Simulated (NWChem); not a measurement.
Everything below was run with NWChem. System: C2H7N2, charge 0, spin multiplicity 2, at a geometry optimised with UPBE/def2-SVP. The structure started from a generated list of species. Its SCF solution wasn't tested for a lower state. Level: G0W0@UCAM-B3LYP/def2-TZVP, RI basis def2-tzvp-rifit.

Input file:

```
start mol
memory heap 200 mb stack 700 mb global 1700 mb
geometry units angstroms nocenter noautoz noautosym
  N      1.936968    -0.095738    -0.431662
  C      0.726623    -0.181502     0.328005
  C     -0.582767     0.208956    -0.377580
  N     -1.725841    -0.001923     0.506596
  H      1.680774    -0.318695    -1.418621
  H      0.845254     0.401677     1.273301
  H      0.604289    -1.242781     0.681312
  H     -0.703941    -0.447034    -1.268944
  H     -0.468839     1.252349    -0.773528
  H     -1.698047     0.681193     1.275931
  H     -2.600514     0.192191     0.003457
end
basis spherical
  * library def2-tzvp
end
basis "ri basis" bse spherical
  * library def2-tzvp-rifit
end
dft
  xc xcamb88 1.00 lyp 0.81 vwn_5 0.19 hfexch 1.00
  cam 0.33 cam_alpha 0.19 cam_beta 0.46
  odft
  mult 2
  direct
  iterations 100
  tolerances tight
end
task dft energy
gw
  method cdgw
  states alpha occ 4 vir 2
  states beta occ 4 vir 2
end
task dft gw
```

Output (cleaned and shortened):

```
             Northwest Computational Chemistry Package (NWChem) 7.3.0
             --------------------------------------------------------

                                NWChem Input Module
                                -------------------

 Scaling coordinates for geometry "geometry" by  1.889725989
 (inverse scale =  0.529177249)

                             Geometry "geometry" -> ""
                             -------------------------

 Output coordinates in angstroms (scale by  1.889725989 to convert to a.u.)

  No.       Tag          Charge          X              Y              Z
 ---- ---------------- ---------- -------------- -------------- --------------
    1 N                    7.0000     1.93696800    -0.09573800    -0.43166200
    2 C                    6.0000     0.72662300    -0.18150200     0.32800500
    3 C                    6.0000    -0.58276700     0.20895600    -0.37758000
    4 N                    7.0000    -1.72584100    -0.00192300     0.50659600
    5 H                    1.0000     1.68077400    -0.31869500    -1.41862100
    6 H                    1.0000     0.84525400     0.40167700     1.27330100
    7 H                    1.0000     0.60428900    -1.24278100     0.68131200
    8 H                    1.0000    -0.70394100    -0.44703400    -1.26894400
    9 H                    1.0000    -0.46883900     1.25234900    -0.77352800
   10 H                    1.0000    -1.69804700     0.68119300     1.27593100
   11 H                    1.0000    -2.60051400     0.19219100     0.00345700

 Effective nuclear repulsion energy (a.u.)     123.0725880220

            Nuclear Dipole moment (a.u.)
            ----------------------------
        X                 Y               Z
 ---------------- ---------------- ----------------
     0.0000018897    -0.0000056692    -0.0000075589


 Summary of "ao basis" -> "" (spherical)
 ------------------------------------------------------------------------------
       Tag                 Description            Shells   Functions and Types
 ---------------- ------------------------------  ------  ---------------------
[...]
     1   1 0 0     -0.864618     -2.102550      1.237931      0.000002
     1   0 1 0      0.340268      0.318992      0.021282     -0.000006
     1   0 0 1     -0.305057      0.165894     -0.470943     -0.000008

     2   2 0 0    -23.459760   -136.898304   -124.337901    237.776446
     2   1 1 0     -2.463331      9.291042      8.503872    -20.258246
     2   1 0 1      0.246932     21.191903     18.475090    -39.420060
     2   0 2 0    -19.722908    -19.055903    -17.095380     16.428374
     2   0 1 1      1.632791      0.923228      0.577168      0.132394
     2   0 0 2    -17.886925    -32.012963    -30.641781     44.767820

 Task  times  cpu:      444.6s     wall:      444.6s

                                NWChem Input Module
                                -------------------

                                 NWChem GW Module
                                 ----------------

                             ***********************
                             ***        GW       ***
                             ***********************

 Summary of "ri basis" -> "ri basis" (spherical)
 ------------------------------------------------------------------------------
       Tag                 Description            Shells   Functions and Types
 ---------------- ------------------------------  ------  ---------------------
 N                      def2-tzvp-rifit             22       76   8s6p4d3f1g
 C                      def2-tzvp-rifit             22       76   8s6p4d3f1g
 H                      def2-tzvp-rifit              7       15   4s2p1d

  int_init: cando_txs set to always be  F
  int_init: cando_txs set to always be  F

                 Memory Information
                 ------------------
          Available GA per process is          1699.6 MBs
          Available stack per process is        700.0 MBs
          Available heap per process is           0.0 MBs

          Peak memory in Initialization
              Peak GA per process is                 20.8 MBs
              Peak stack per process is               0.3 MBs
              Peak heap per process is               21.0 MBs
              Memory not in MA per process            0.0 MBs

          Peak memory in CDGW Calculation
              Peak GA per process is                 23.3 MBs
              Peak stack per process is               2.6 MBs
              Peak heap per process is                4.5 MBs
              Memory not in MA per process            0.0 MBs

          Computing 2-center integrals
          Computing Inverse Cholesky factor
          Computing 3-center integrals
          Computing Vxc

          Computing Sigma_x
          Computing W(iw) on the imaginary grid
          Solving quasiparticle equations

                  Alpha Orbitals
          State     Energy (eV)     Error (eV)
          -----------------------------------
@GW        14        -13.089           0.003
@GW        15        -10.989           0.003
@GW        16        -10.248           0.003
@GW        17         -9.859           0.003
@GW        18          2.704           0.002
@GW        19          3.158           0.002

                   Beta Orbitals
          State     Energy (eV)     Error (eV)
          -----------------------------------
@GW        13        -13.359           0.003
@GW        14        -12.948           0.004
@GW        15        -10.448           0.003
@GW        16         -9.801           0.003
@GW        17          0.199           0.003
@GW        18          2.716           0.002

     GW Timing Statistics
   ------------------------
   Init.   :          0.1s
     ERIs  :          3.6s
     Distr.:          0.0s
     Vxc   :         34.8s
   Vmo     :          0.0s
   iW      :          8.1s
   I_n     :          0.0s
   R_n     :          1.5s
   GW total:         48.2s

 Task  times  cpu:       48.2s     wall:       48.2s

 Total times  cpu:      492.8s     wall:      492.8s
```
